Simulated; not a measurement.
Results at the PBE0-D4/def2-TZVP geometry: HOMO energy (ωB97M-V/def2-TZVPP) -8.82 eV; HOMO energy (PBE/def2-TZVPP) -5.31 eV; size of the dipole moment (B3LYP/def2-TZVPP) 1.93 D.

Each molecule was computed in one conformer, which needn't be the lowest.

Which molecule gave them?
A. `C1=NC[SiH2]1`
B. `CN(C)[SiH2]S`
C. `F[SiH2][SiH2]S`
D. `CC([SiH3])BCl`

B. The others give `CC([SiH3])BCl`: -10.43, -6.89, 1.52; `F[SiH2][SiH2]S`: -9.54, -6.25, 1.18; `C1=NC[SiH2]1`: -9.16, -5.53, 1.61.

B3LYP here is the variant with VWN-RPA as its local correlation; programs differ in this.

Wall times of runs on species here: PBE0-D4/def2-TZVP vibrational analysis (2 runs), 2.2 to 2.8 min each. They ran on 2 threads of Arm Neoverse V1. Shared hosts; development build.
